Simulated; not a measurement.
Reactions of `C[SiH2][SiH](O)Cl`.

Gas-phase electronic energies from the program, PBE0-D4/def2-TZVP geometries. CBS: MP2 limit from def2 TZ/QZ plus the TZ coupled-cluster correction, frozen cores. This one scheme is used for every species. DFT in def2-TZVPP. B3LYP here is the variant with VWN-RPA as its local correlation; programs differ in this. Elements past krypton have def2 core potentials. For Sn outer-core shells are correlated without core-valence functions, which leaves a few kJ/mol of doubt a bond. Each species was taken in one conformer, which may not be the lowest.

```csv
reaction,CCSD(T)/CBS(def2) (eV)
`C[SiH2][SiH](O)Cl` + `[OH][Sn][Cl]` → `C[O][Sn][Cl]` + `O[SiH]([SiH3])Cl`,?
`C[SiH2][SiH](O)Cl` + `N[SiH](O)Cl` → `O[Si@@H](Cl)N[Si@@H](O)Cl` + `C[SiH3]`,-0.89
`C[SiH2][SiH](O)Cl` + `O[SiH2][CH2][SnH3]` → `O[SiH2]C[SiH](O)Cl` + `C[SiH2][SnH3]`,-0.73
`C[SiH2][SiH](O)Cl` + `OBCCl` → `O[SiH](Cl)CCl` + `C[SiH2]BO`,0.40
```

Problem. Fill in the missing values. (Estimate.)

Solution. Computed: `C[SiH2][SiH](O)Cl` + `[OH][Sn][Cl]` → `C[O][Sn][Cl]` + `O[SiH]([SiH3])Cl`: +0.91 eV.

Largest T1 diagnostic: 0.017, for `C[O][Sn][Cl]`.

Wall times of runs on species here: CCSD(T)/def2-TZVPP single point (13 runs), 3.9 s to 7.1 min each. They ran on 2 to 4 threads of various AMD EPYC, Arm Neoverse and Intel Xeon processors (where recorded), plus one NVIDIA H100 GPU for 2 of the runs. Some shared hosts and GPUs; development build.
